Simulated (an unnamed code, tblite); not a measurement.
Cost and result up the ladder for (Me2In-mu-NHMe)2 (C6H20In2N2) (30 atoms). Charge 0, multiplicity 1. Geometry: PBE-D4/def2-SVP.

Cartesian coordinates in Å:
```
In 1.691 -0.016 0.171
C 2.642 1.219 1.703
C 2.393 -1.406 -1.358
N 0.139 1.315 -0.818
C 0.081 1.308 -2.285
In -1.623 0.411 0.294
C -2.118 1.816 1.893
C -2.761 -0.728 -1.179
N -0.086 -1.006 1.181
C -0.277 -2.443 0.949
H 1.863 1.777 2.262
H 3.339 1.950 1.249
H 3.211 0.596 2.421
H 3.091 -0.907 -2.058
H 2.919 -2.266 -0.898
H 1.530 -1.791 -1.937
H 0.278 2.282 -0.492
H -0.073 0.272 -2.651
H -0.758 1.919 -2.690
H 1.019 1.679 -2.759
H -1.186 2.151 2.391
H -2.770 1.339 2.652
H -2.644 2.706 1.494
H -3.274 -0.049 -1.889
H -2.077 -1.384 -1.753
H -3.527 -1.362 -0.689
H -0.028 -0.836 2.195
H -1.218 -2.836 1.399
H 0.561 -3.063 1.342
H -0.338 -2.644 -0.141
```

The unnamed code on 2 threads of AMD EPYC 7R13 on a shared host and a share (18 GiB) of an NVIDIA H100 80GB HBM3; xTB runs through tblite. Times are rough, summed over both states, and most runs start from the orbitals of an earlier one. PBE0-D4/def2-TZVP serves as the yardstick here, not as an exact answer. The other state is a triplet.

In the def2 sets In takes a core potential; there is no spin–orbit coupling. The xTB rows come from tblite. Single mean-field runs in def2-TZVP are fitted with def2-universal-jkfit.

xTB has no spin-polarisation term.

```
                            level  functions  wall time
                         GFN2-xTB         70          -
                         GFN1-xTB         90          -
                PBE0-D4/def2-TZVP        468       37 s
   PBE-D4/def2-TZVP (with forces)        468       37 s
r2SCAN-D4/def2-TZVP (with forces)        468       44 s
```

(1) Estimate what each level gives for the vertical triplet (eV).

Answers

(1) 
| level | vertical triplet (eV) | difference from PBE0-D4/def2-TZVP (eV) |
| --- | --- | --- |
| GFN2-xTB | 4.20 | -0.88 |
| GFN1-xTB | 4.26 | -0.83 |
| PBE0-D4/def2-TZVP | 5.09 | 0.00 |
| PBE-D4/def2-TZVP (with forces) | 4.45 | -0.64 |
| r2SCAN-D4/def2-TZVP (with forces) | 4.77 | -0.32 |

Wall times with 30 atoms in the input: PBE0-D4/def2-TZVP single point in the unnamed code (2 runs), 17 to 20 s each on one NVIDIA H100 GPU, with 2 threads; PBE-D4/def2-TZVP single point in the unnamed code (2 runs), 18 to 19 s each on one NVIDIA H100 GPU, with 2 threads; r2SCAN-D4/def2-TZVP single point in the unnamed code (2 runs), 19 to 25 s each on one NVIDIA H100 GPU, with 2 threads. They ran on 2 threads of AMD EPYC 7R13, plus one NVIDIA H100 GPU. The machines and some GPUs were shared, so the times are rough. The unnamed code was a development build.
